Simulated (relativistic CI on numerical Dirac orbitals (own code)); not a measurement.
**Electric-dipole transitions in Ra XXXIX**

Method of calculation: Dirac-Coulomb-Breit CI, orbitals from a KLI potential per configuration, model QED, unscaled Slater integrals (own radial code, finite nucleus).

Configurations in the expansion (outside the closed core [Ar] 3d10): 4s²4p⁶4d¹⁰4f⁴, 4s²4p⁶4d¹⁰4f³5s, 4s²4p⁵4d¹⁰4f⁵, 4s²4p⁶4d¹⁰4f²5s², 4s²4p⁶4d¹⁰4f²5s5p, 4s4p⁶4d¹⁰4f⁵, 4s²4p⁶4d¹⁰4f³5d, 4s²4p⁶4d¹⁰4f²5p², 4s²4p⁶4d⁹4f³5s², 4s²4p⁶4d¹⁰4f³6s. Levels of other configurations are missing.

| λ vac (Å) | Lower | Upper | A (s⁻¹) | gf | Branching (%) |
| --- | --- | --- | --- | --- | --- |
| 22.169 | 4s²4p⁶4d¹⁰4f⁴ ⁵I4 [1] | 4s²4p⁶4d¹⁰4f³5d ⁵I°5 [200] | 1.69e+10 | 1.37e-02 | n/a |
| 22.296 | 4s²4p⁶4d¹⁰4f⁴ ⁵I4 [1] | 4s²4p⁶4d¹⁰4f³5d ⁵H°3 [195] | 8.17e+11 | 4.26e-01 | n/a |
| 22.453 | 4s²4p⁶4d¹⁰4f⁴ ³F2 [2] | 4s²4p⁶4d¹⁰4f³5d ³D°1 [198] | 1.48e+12 | 3.37e-01 | n/a |
| 22.469 | 4s²4p⁶4d¹⁰4f⁴ ⁵I5 [3] | 4s²4p⁶4d¹⁰4f³5d ⁵I°5 [200] | 7.59e+11 | 6.32e-01 | n/a |
| 22.506 | 4s²4p⁶4d¹⁰4f⁴ ⁵I4 [1] | 4s²4p⁶4d¹⁰4f³5d ³G°3 [193] | 2.98e+11 | 1.59e-01 | n/a |
| 22.508 | 4s²4p⁶4d¹⁰4f⁴ ⁵I4 [1] | 4s²4p⁶4d¹⁰4f³5d ³H°4 [192] | 1.15e+12 | 7.88e-01 | n/a |
| 22.517 | 4s²4p⁶4d¹⁰4f⁴ ³F2 [2] | 4s²4p⁶4d¹⁰4f³5d ³F°2 [196] | 5.86e+11 | 2.23e-01 | n/a |
| 22.525 | 4s²4p⁶4d¹⁰4f⁴ ⁵I5 [3] | 4s²4p⁶4d¹⁰4f³5d ⁵K°6 [197] | 1.92e+11 | 1.90e-01 | n/a |
| 22.533 | 4s²4p⁶4d¹⁰4f⁴ ³F2 [2] | 4s²4p⁶4d¹⁰4f³5d ⁵H°3 [195] | 4.02e+10 | 2.14e-02 | n/a |
| 22.596 | 4s²4p⁶4d¹⁰4f⁴ ⁵I4 [1] | 4s²4p⁶4d¹⁰4f³5d ⁵K°5 [191] | 2.44e+11 | 2.06e-01 | n/a |
| 22.628 | 4s²4p⁶4d¹⁰4f⁴ ⁵I6 [4] | 4s²4p⁶4d¹⁰4f³5d ⁵I°5 [200] | 2.77e+09 | 2.34e-03 | n/a |
| 22.629 | 4s²4p⁶4d¹⁰4f⁴ ⁵I4 [5] | 4s²4p⁶4d¹⁰4f³5d ⁵I°5 [200] | 1.59e+11 | 1.34e-01 | n/a |
| 22.667 | 4s²4p⁶4d¹⁰4f⁴ ⁵I6 [4] | 4s²4p⁶4d¹⁰4f³5d ⁵L°7 [199] | 6.42e+09 | 7.41e-03 | n/a |
| 22.685 | 4s²4p⁶4d¹⁰4f⁴ ⁵I6 [4] | 4s²4p⁶4d¹⁰4f³5d ⁵K°6 [197] | 6.98e+09 | 7.00e-03 | n/a |
| 22.730 | 4s²4p⁶4d¹⁰4f⁴ ³K7 [7] | 4s²4p⁶4d¹⁰4f³5d ⁵L°7 [199] | 3.09e+10 | 3.59e-02 | n/a |
| 22.747 | 4s²4p⁶4d¹⁰4f⁴ ³F2 [2] | 4s²4p⁶4d¹⁰4f³5d ³G°3 [193] | 4.74e+11 | 2.57e-01 | n/a |
| 22.748 | 4s²4p⁶4d¹⁰4f⁴ ³K7 [7] | 4s²4p⁶4d¹⁰4f³5d ⁵K°6 [197] | 4.70e+10 | 4.74e-02 | n/a |
| 22.762 | 4s²4p⁶4d¹⁰4f⁴ ⁵I4 [5] | 4s²4p⁶4d¹⁰4f³5d ⁵H°3 [195] | 1.19e+10 | 6.46e-03 | n/a |
| 22.771 | 4s²4p⁶4d¹⁰4f⁴ ³K8 [9] | 4s²4p⁶4d¹⁰4f³5d ⁵L°7 [199] | 5.50e+10 | 6.41e-02 | n/a |
| 22.775 | 4s²4p⁶4d¹⁰4f⁴ ⁵F1 [6] | 4s²4p⁶4d¹⁰4f³5d ³F°2 [196] | 3.21e+09 | 1.25e-03 | n/a |
| 22.818 | 4s²4p⁶4d¹⁰4f⁴ ⁵I5 [3] | 4s²4p⁶4d¹⁰4f³5d ³H°4 [192] | 1.32e+09 | 9.29e-04 | n/a |
| 22.838 | 4s²4p⁶4d¹⁰4f⁴ ³G3 [8] | 4s²4p⁶4d¹⁰4f³5d ³F°2 [196] | 5.27e+09 | 2.06e-03 | n/a |
| 22.843 | 4s²4p⁶4d¹⁰4f⁴ ⁵F1 [6] | 4s²4p⁶4d¹⁰4f³5d ³P°0 [194] | 1.89e+10 | 1.48e-03 | n/a |
| 22.871 | 4s²4p⁶4d¹⁰4f⁴ ³G5 [14] | 4s²4p⁶4d¹⁰4f³5d ⁵I°5 [200] | 2.93e+10 | 2.53e-02 | n/a |
| 22.881 | 4s²4p⁶4d¹⁰4f⁴ ⁵G3 [11] | 4s²4p⁶4d¹⁰4f³5d ³F°2 [196] | 5.83e+09 | 2.29e-03 | n/a |
| 22.892 | 4s²4p⁶4d¹⁰4f⁴ ³P0 [13] | 4s²4p⁶4d¹⁰4f³5d ³D°1 [198] | 7.08e+10 | 1.67e-02 | n/a |
| 22.907 | 4s²4p⁶4d¹⁰4f⁴ ⁵I5 [3] | 4s²4p⁶4d¹⁰4f³5d ⁵K°5 [191] | 1.03e+09 | 8.90e-04 | n/a |
| 22.930 | 4s²4p⁶4d¹⁰4f⁴ ³G5 [14] | 4s²4p⁶4d¹⁰4f³5d ⁵K°6 [197] | 1.45e+10 | 1.48e-02 | n/a |
| 22.980 | 4s²4p⁶4d¹⁰4f⁴ ⁵I4 [5] | 4s²4p⁶4d¹⁰4f³5d ³G°3 [193] | 1.10e+10 | 6.11e-03 | n/a |
| 22.983 | 4s²4p⁶4d¹⁰4f⁴ ⁵I4 [5] | 4s²4p⁶4d¹⁰4f³5d ³H°4 [192] | 2.68e+10 | 1.91e-02 | n/a |
| 23.073 | 4s²4p⁶4d¹⁰4f⁴ ⁵I6 [4] | 4s²4p⁶4d¹⁰4f³5d ⁵K°5 [191] | 6.59e+09 | 5.78e-03 | n/a |
| 23.074 | 4s²4p⁶4d¹⁰4f⁴ ⁵I4 [5] | 4s²4p⁶4d¹⁰4f³5d ⁵K°5 [191] | 7.79e+09 | 6.84e-03 | n/a |
| 23.074 | 4s²4p⁶4d¹⁰4f⁴ ³G3 [8] | 4s²4p⁶4d¹⁰4f³5d ³G°3 [193] | 9.49e+09 | 5.30e-03 | n/a |
| 23.077 | 4s²4p⁶4d¹⁰4f⁴ ³G3 [8] | 4s²4p⁶4d¹⁰4f³5d ³H°4 [192] | 1.06e+10 | 7.59e-03 | n/a |
| 23.082 | 4s²4p⁶4d¹⁰4f⁴ ⁵I6 [4] | 4s²4p⁶4d¹⁰4f³5d ⁵L°6 [190] | 1.45e+09 | 1.51e-03 | n/a |
| 23.091 | 4s²4p⁶4d¹⁰4f⁴ ⁵G2 [10] | 4s²4p⁶4d¹⁰4f³5d ³G°3 [193] | 1.71e+10 | 9.55e-03 | n/a |
| 23.102 | 4s²4p⁶4d¹⁰4f⁴ ³M8 [18] | 4s²4p⁶4d¹⁰4f³5d ⁵L°7 [199] | 6.48e+09 | 7.78e-03 | n/a |
| 23.111 | 4s²4p⁶4d¹⁰4f⁴ ⁵G4 [19] | 4s²4p⁶4d¹⁰4f³5d ⁵I°5 [200] | 3.60e+09 | 3.17e-03 | n/a |
| 23.148 | 4s²4p⁶4d¹⁰4f⁴ ³K7 [7] | 4s²4p⁶4d¹⁰4f³5d ⁵L°6 [190] | 2.95e+09 | 3.08e-03 | n/a |
| 23.151 | 4s²4p⁶4d¹⁰4f⁴ ⁵G5 [24] | 4s²4p⁶4d¹⁰4f³5d ⁵I°5 [200] | 1.25e+10 | 1.11e-02 | n/a |
| 23.169 | 4s²4p⁶4d¹⁰4f⁴ ⁵F5 [25] | 4s²4p⁶4d¹⁰4f³5d ⁵I°5 [200] | 3.10e+09 | 2.74e-03 | n/a |
| 23.211 | 4s²4p⁶4d¹⁰4f⁴ ⁵G5 [24] | 4s²4p⁶4d¹⁰4f³5d ⁵K°6 [197] | 2.64e+09 | 2.78e-03 | n/a |
| 23.251 | 4s²4p⁶4d¹⁰4f⁴ ³H6 [27] | 4s²4p⁶4d¹⁰4f³5d ⁵K°6 [197] | 5.72e+09 | 6.03e-03 | n/a |
| 23.340 | 4s²4p⁶4d¹⁰4f⁴ ⁵F4 [16] | 4s²4p⁶4d¹⁰4f³5d ³H°4 [192] | 3.61e+09 | 2.65e-03 | n/a |
| 23.392 | 4s²4p⁶4d¹⁰4f⁴ ³K6 [15] | 4s²4p⁶4d¹⁰4f³5d ⁵K°5 [191] | 2.48e+09 | 2.24e-03 | n/a |

Terms are leading LS components. Brackets give the number of a level in order of energy, since labels repeat. The list gives strong lines, with weight on those to low levels, without lines whose two gauges differ by over a factor of 2.5, among the lowest 200 of 2929 levels, so that lines to higher ones, which can be the strongest, are missing. Levels whose partners in the same complex of configurations lie outside the list can be far off, and so can their lines. Rates are taken at the computed energies, electric ones in the length gauge.

At this charge energies of transitions that change n are usually good to better than 1 %, and those within a shell (Δn = 0) to a few per cent. Terms inside the open d or f shell come out 10 to 20 % too wide with unscaled integrals.

LS names give the leading component of a level, which can be under half, so a name can repeat, a term be missing and a line seem to break the LS rules.

The run behind this took 3.8 s of wall time on one thread (processor not recorded).
